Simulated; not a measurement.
The selenium ion Se7+, configuration [Ne] 3s1 3p6 3d10 (not the ground configuration).

Calculated with a radial shooting solver on a logarithmic mesh with Libxc functionals: scalar-relativistic Kohn-Sham, BLYP, spin-polarised, spherical densities, finite nucleus; open shells are filled with parallel spins first; Fermi nuclear charge, rms radius 4.14 fm.

Energy parts (eV):
total: -65561.481
kinetic: 66906.966
electron-nucleus: -154729.678
Hartree: 24558.667
exchange-correlation: -2297.435

Orbitals (lengths in bohr, moments of r in powers of bohr; r(90%) holds 90 % of the orbital's charge):
1s up: occ. 1; eigenvalue (eV) -12640.46; <r^4> 0.00001762; <1/r> 34.56; r(90%) 0.0788
1s down: occ. 1; eigenvalue (eV) -12639.54; <r^4> 0.00001762; <1/r> 34.56; r(90%) 0.0788
2s up: occ. 1; eigenvalue (eV) -1733.858; <r^4> 0.003538; <1/r> 7.637; r(90%) 0.303
2s down: occ. 1; eigenvalue (eV) -1733.106; <r^4> 0.003536; <1/r> 7.636; r(90%) 0.303
2p up: occ. 3; eigenvalue (eV) -1541.145; <r^4> 0.002570; <1/r> 7.481; r(90%) 0.279
2p down: occ. 3; eigenvalue (eV) -1540.379; <r^4> 0.002568; <1/r> 7.481; r(90%) 0.279
3s up: occ. 1; eigenvalue (eV) -334.7199; <r^4> 0.2137; <1/r> 2.521; r(90%) 0.842
3s down: occ. 0; eigenvalue (eV) -332.6978; <r^4> 0.2154; <1/r> 2.518; r(90%) 0.843
3p up: occ. 3; eigenvalue (eV) -273.8886; <r^4> 0.2527; <1/r> 2.379; r(90%) 0.879
3p down: occ. 3; eigenvalue (eV) -271.9805; <r^4> 0.2554; <1/r> 2.375; r(90%) 0.881
3d up: occ. 5; eigenvalue (eV) -172.9717; <r^4> 0.3698; <1/r> 2.119; r(90%) 0.963
3d down: occ. 5; eigenvalue (eV) -171.3570; <r^4> 0.3771; <1/r> 2.115; r(90%) 0.968

The highest occupied level is 3d down at -171.36 eV. The configuration is held as typed, so some empty levels lie below it. The spin density at the nucleus is 298.1 e/bohr^3 (1s 1.7, 2s 0.6, 3s 295.8). Spin moment in Bohr magnetons: 1. The density falls to 0.001 e/bohr^3 at r = 1.94 bohr.

The run behind this took 0.2 s (wall time) on one thread (processor not recorded).
